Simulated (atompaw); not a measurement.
# Pseudopotential generation for Cd (Z = 48): PAW (atompaw), LDA (PW92), non-relativistic.

* Element: Cd (Z = 48)
* Generator: atompaw 4.2.0.5
* Type: PAW
* Functional: LDA (PW92)
* Relativity: non-relativistic
* Frozen core: [Kr] 4d10
* Valence charge: 2
* Reference configuration: 5s2 5p0
* Partial waves: 5s (bound): rc 2.55 bohr; 5s channel at 0.55 Ry: rc 2.55 bohr; 5p (bound, empty): rc 2.55 bohr; 5p channel at 0.85 Ry: rc 2.55 bohr
* Local potential: bessel scheme, radius 1.85 bohr
* Core correction: smooth core density matched at 1.45 bohr
* Augmentation charge: sinc compensation charge, radius 2.45 bohr; PAW radius 2.55 bohr; waves and projectors: custom rrkj vanderbiltortho

All-electron outer shells of the reference configuration (LDA (PW92), non-relativistic, ld1.x):

```json
{"shell": "4d", "level (eV)": "-12.80", "outermost node (bohr)": "0.42", "outermost maximum (bohr)": "0.98"}
{"shell": "5s", "level (eV)": "-5.56", "outermost node (bohr)": "1.10", "outermost maximum (bohr)": "2.44"}
{"shell": "5p", "level (eV)": "-1.43", "outermost node (bohr)": "1.21", "outermost maximum (bohr)": "3.29"}
```

Calculated quality:

```
Cutoffs needed                                           : 6 Ry and 6 Ry (the cutoffs (Ry, on a coarse ladder) from which the occupation-weighted sum of valence levels, in a spherical-Bessel basis at the reference potential, stays within 10 and 1 mRy of its value at 400 Ry)
Ghost test                                               : no extra level below or beside the all-electron valence levels (s, p, d, f tested) (spherical-Bessel basis up to 400 Ry, 20 bohr box)
Lowest eigenvalue of the overlap operator                : 0.38 (s channel)
Overlap eigenvalues printed by atompaw (projector basis) : 0.127, 0.549, 141, 617
Share of each valence orbital outside the PAW sphere     : 5s 60 %, 5p 85 %
```

Generation and tests took about 0.54 s on one core of a shared server CPU.
